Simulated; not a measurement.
Total energies of Nb(OEt)5 (C₁₀H₂₅NbO₅) from the program at PBE-D4/def2-TZVP, gas phase (1 Eh = 27.2114 eV = 2625.5 kJ/mol). The reference geometry is relaxed at PBE-D4/def2-SVP.

| state | geometry | energy (Eh) |
| --- | --- | --- |
| charge 0 singlet | reference | -828.86103 |
| charge 1 doublet | reference | -828.56094 |
| charge -1 doublet | reference | -828.84183 |
| charge -1 doublet | relaxed at PBE-D4/def2-SVP | -828.86704 |
| free Nb atom (sextet) | – | -56.83927 |
| free O atom (triplet) | – | -75.00967 |
| free C atom (triplet) | – | -37.79597 |
| free H atom (doublet) | – | -0.49962 |

In the def2 sets Nb takes a core potential; there is no spin–orbit coupling. Single mean-field runs in def2-TZVP are fitted with def2-universal-jkfit.

(1) Work out the vertical ionisation energy to the doublet.

(2) Work out the vertical electron affinity, to the doublet.

(3) Give the fundamental gap IE − EA, the Mulliken electronegativity (IE + EA)/2 and the hardness (IE − EA)/2.

(4) How much does the charge -1 doublet relax, and what is the adiabatic electron affinity?

(5) What is the binding energy per atom against free atoms?

(1) E(charge 1 doublet) − E(charge 0 singlet) = -828.56094 − (-828.86103) = 0.30009 Eh = 8.17 eV. For comparison, −ε of the highest occupied level is 5.99 eV at this level, 2.18 eV less.

(2) E(charge 0 singlet) − E(charge -1 doublet) = -828.86103 − (-828.84183) = -0.01920 Eh = -0.52 eV; negative, so the extra electron isn't bound. The basis lacks diffuse functions, which makes affinities too small.

(3) From the values in Eh: IE − EA = 0.30009 − (-0.01920) = 0.31929 Eh = 8.69 eV; (IE + EA)/2 = 3.82 eV; (IE − EA)/2 = 4.34 eV. The HOMO–LUMO gap of the same run is 4.16 eV, 4.53 eV smaller than the fundamental gap.

(4) Relaxation: -828.84183 − (-828.86704) = 0.02521 Eh = 0.69 eV. Adiabatic electron affinity: 0.00601 Eh = 0.16 eV, without zero-point energy. 

(5) Atoms: 1 × (-56.83927) + 5 × (-75.00967) + 10 × (-37.79597) + 25 × (-0.49962) = -822.33782 Eh. Binding: -822.33782 − (-828.86103) = 6.52321 Eh = 177.51 eV, or 4.33 eV for each of 41 atoms (no zero-point energy, no counterpoise term).

At PBE-D4/def2-TZVP the gap within one spin of the charge 1 doublet nearly closes, so an electron or hole may be smeared out by delocalisation error. At PBE-D4/def2-TZVP the gap within one spin of the charge -1 doublet nearly closes, so an electron or hole may be smeared out by delocalisation error. At PBE-D4/def2-TZVP the highest occupied level of the charge -1 doublet lies above zero (up to 2.80 eV). By energy differences it is unbound by 0.52 eV (vertical, to the charge 0 singlet, at PBE-D4/def2-TZVP) and held by the finite basis. At PBE-D4/def2-TZVP the highest occupied level of the relaxed charge -1 doublet lies above zero (up to 1.60 eV). By energy differences its removal costs 0.16 eV (each at its own geometry, to the charge 0 singlet, at PBE-D4/def2-TZVP); self-interaction error and the lack of diffuse functions both raise the level.

Time and hardware: 4 timed runs behind this (PBE-D4/def2-TZVP single point; inputs of 41 atoms) took 15 to 19 s of wall time each, on one NVIDIA H100 GPU, with 2 threads of AMD EPYC 7R13. Launch command: `dft run in.yaml --threads 2 --pin off --events-out ev --progress --plain --max-ram 32768MiB --backend cuda --devices 0, --max-vram 18GiB`. The hosts and some GPUs were shared, so the times are rough. The program was a development build.
